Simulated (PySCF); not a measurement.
rhenium atom (Re), sextet (core potentials on Re). From the default guess, this run converges on the excited configuration 5d⁶6s¹, not on the ground state 5d⁵6s².

Input for PySCF:
```python
from pyscf import gto, scf

mol = gto.M(
    atom='''
Re    0.000000    0.000000    0.000000
''',
    basis='def2-tzvpp',
    ecp={'Re': 'def2-tzvpp'},
    charge=0,
    spin=5,
    verbose=4,
)

mf = scf.UHF(mol)
mf = mf.density_fit(auxbasis='def2-universal-jkfit')
mf.kernel()
mf.analyze()
```

Question: Give the <S^2> at the level DF-HF/def2-TZVPP in PySCF.

Answer: 8.758

Question: Predict the HOMO energy from DF-HF/def2-TZVPP.

Answer: -5.72 eV

Question: Give the number of basis functions at the level DF-HF/def2-TZVPP.

Answer: 56

The <S^2> and HOMO energy belong to the excited 5d⁶6s¹ state, in which the HOMO is the minority-spin 5d level. They aren't those of the atom's ground state.
